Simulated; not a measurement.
[Co(CO)4]- (CoC4O4⁻). Charge -1, multiplicity 3. Geometry r2SCAN-D4/def2-SVPD, that of the charge -1 singlet; atoms count from 1.

```xyz
9

Co    0.000   -0.001   -0.001
C    -0.158   -0.971    1.457
O    -0.261   -1.615    2.427
C     0.969   -0.871   -1.183
O     1.613   -1.449   -1.968
C     0.784    1.523    0.394
O     1.303    2.535    0.658
C    -1.595    0.318   -0.670
O    -2.655    0.531   -1.114
```

The highest occupied level of the charge -1 triplet lies above zero (up to 1.78 eV). By energy differences it is unbound by 0.13 eV (vertical, to the charge 0 doublet, at PBE0-D4/def2-TZVPD) and held by the finite basis. At PBE0-D4/def2-TZVPD a singlet of charge -1 lies 3.35 eV below the triplet at the same geometry.

(1) Estimate the Mulliken populations from the PBE0/def2-TZVPD orbitals of the program.

(2) Where does the spin sit?

(3) And the Mayer bond orders between bonded heavy atoms (over 0.3)?

Answers

(1) 
```tsv
atom	charge (e)	spin (α − β)	d electrons
Co1	0.03	1.39	7.45
C2	0.01	0.15	–
O3	-0.29	0.07	–
C4	0.01	0.15	–
O5	-0.29	0.07	–
C6	0.06	0.03	–
O7	-0.26	-0.08	–
C8	0.01	0.15	–
O9	-0.29	0.07	–
```
Mulliken values and Mayer orders depend strongly on the basis. With diffuse functions, as here, like atoms can get unlike values, and bond orders can come out too low or too high.

(2) Summed by element: Co 1.39, C 0.47, O 0.13, of 2 unpaired in all. Largest on single atoms: Co1 1.39, C2 0.15, C8 0.15.

(3) Co1–C2 1.18 (1.76 Å); Co1–C4 1.18 (1.76 Å); Co1–C6 1.02 (1.76 Å); Co1–C8 1.18 (1.76 Å); C2–O3 1.94 (1.17 Å); C4–O5 1.94 (1.17 Å); C6–O7 1.91 (1.17 Å); C8–O9 1.94 (1.17 Å).
